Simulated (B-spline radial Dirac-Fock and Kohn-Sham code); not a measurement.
What relativity does to the binding energies of Po⁶²⁺

System: polonium as Po⁶²⁺ in the configuration [Ar] 3d4.

Both columns are ΔSCF binding energies of the configuration average from an atomic code on a B-spline grid: non-relativistic Hartree-Fock with a point nucleus, and Dirac-Fock with a finite nucleus and the Coulomb interaction alone, averaged over the two j levels with weights 2j+1.

| shell | Hartree-Fock (eV) | Dirac-Fock (eV) | shift (eV) | shift (%) |
| --- | --- | --- | --- | --- |
| 1s | 88076.3 | 98208.1 | +10131.82 | +11.50 |
| 2s | 18604.9 | 21444.7 | +2839.73 | +15.26 |
| 2p | 18101.9 | 19124.5 | +1022.62 | +5.65 |
| 3s | 7297.6 | 8130.2 | +832.61 | +11.41 |
| 3p | 7073.7 | 7433.6 | +359.90 | +5.09 |
| 3d | 6739.7 | 6781.9 | +42.27 | +0.63 |

Relativity binds 1s, 2s, 2p, 3s, 3p, 3d more strongly, among those listed most of all 2s in relative terms.

Values without a named source are computed, but for edge energies of neutral atoms, which are taken from tables.
